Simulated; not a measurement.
`[CH3][GeH]([F])[F]` + `CCO` → `CC[O][GeH]([F])[F]` + CH₄ at 500 K and 1 bar (ligand exchange at a Ge–C bond).

Computed with an electronic-structure code on PBE0-D4/def2-TZVP structures; ΔE is electronic, products minus reactants. CCSD(T)/CBS adds triple-zeta CCSD(T) − MP2 to the extrapolated MP2 energy (def2 sets, frozen cores). This one scheme is used for every species. For Ge outer-core shells are correlated without core-valence functions, which leaves a few kJ/mol of doubt a bond. Scalar relativity is left out up to krypton. Each species was taken in one conformer, which may not be the lowest.

```
             species  CCSD(T)/CBS energy (Eh)  H − E (kJ/mol)  S (J/(mol·K))
`[CH3][GeH]([F])[F]`              -2316.24489           168.3          377.4
               `CCO`               -154.88256           240.4          310.3
`CC[O][GeH]([F])[F]`              -2430.68207           272.0          464.1
                 CH₄                -40.46206           135.6          206.8
```

H − E and S are ideal-gas, rigid-rotor, harmonic terms from PBE0-D4/def2-TZVP, for one conformer and one mirror image of each species. 1 Eh = 2625.50 kJ/mol, R = 8.31446 J/(mol·K).

Question: By hand: ΔE, ΔH, ΔS and ΔG.

Answer: ΔE = (-2430.68207) + (-40.46206) − (-2316.24489) − (-154.88256) = -0.01668 Eh = -43.8 kJ/mol. Δ(H − E) = 272.0 + 135.6 − 168.3 − 240.4 = -1.1, so ΔH = -44.9 kJ/mol. ΔS = 464.1 + 206.8 − 377.4 − 310.3 = -16.8 J/(mol·K). ΔG = -44.9 − 500 × (-16.8)/1000 = -36.5 kJ/mol.

Question: By hand: the equilibrium constant, and the temperature at which ΔG would vanish if ΔH and ΔS stayed fixed.

Answer: log₁₀ K = −ΔG/(RT ln 10) = 3.8. ΔG = 0 at ΔH/ΔS = 2673 K, far beyond where these terms or the molecules hold.

ΔH outweighs TΔS. A doubt of 5 kJ/mol in ΔE shifts log₁₀ K by 0.5 here. Other conformers and mirror images would add mixing entropy, several J/(mol·K) or more a flexible species. Modes under 60 cm⁻¹, often nearly free rotors, make the harmonic entropy too high. These are equilibria of isolated gas molecules and say nothing of rates. Largest T1 diagnostic: 0.012 (customary marks: 0.02 for closed shells, 0.045 for open ones).

Wall-clock times of runs on species here (5 to 12 atoms): PBE0-D4/def2-TZVP relaxation (4 runs), 0.85 to 35 s each on 2 threads, plus one NVIDIA H100 GPU for one of the runs; PBE0-D4/def2-TZVP vibrational analysis (4 runs), 1.7 s to 2.6 min each on 2 threads, plus one NVIDIA H100 GPU for one of the runs. The processor wasn't recorded. Some GPUs were shared with other jobs. The program was a development build.
